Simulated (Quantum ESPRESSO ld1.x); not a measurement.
Q: All-electron atom: neutral thorium in [Rn] 6d2 7s2 (the NIST ground configuration). All-electron calculation, non-relativistic Kohn-Sham, revPBE, spin-unpolarised, spherical densities, point nucleus; relativity is left out, which matters for an element this heavy. Program: ld1.x of Quantum ESPRESSO 7.5. Some entries of the table are withheld. Estimate them.

orbital,occ.,eigenvalue (eV),<r^2> (bohr^2),r(max) (bohr)
1s,2,-95965.300,0.0003772,0.01116
2s,2,-16562.128,0.005804,0.06041
2p,6,-16009.408,0.004264,0.04677
3s,2,-4140.048,0.03511,0.1635
3p,6,-3871.419,0.03207,0.1533
3d,10,-3369.988,0.02433,0.1196
4s,2,-1030.357,0.1594,0.3579
4p,6,-907.599,0.1605,0.3548
4d,10,-679.251,0.1606,0.3428
4f,14,(1),0.1548,0.2929
5s,2,-225.749,0.6873,0.7434
5p,6,-179.230,0.7548,0.7684
5d,10,-98.587,0.9597,0.8323
6s,2,-36.093,3.336,1.592
6p,6,-22.925,4.204,1.742
6d,2,-4.581,(2),2.278
7s,2,-3.506,24.27,4.044

A: 
(1) 4f eigenvalue (eV): -364.220
(2) 6d <r^2> (bohr^2): 9.582

Cost: the run behind this took 0.72 s of wall time on one thread of Intel Xeon at 2.6 GHz. The host was shared, so the time is rough.
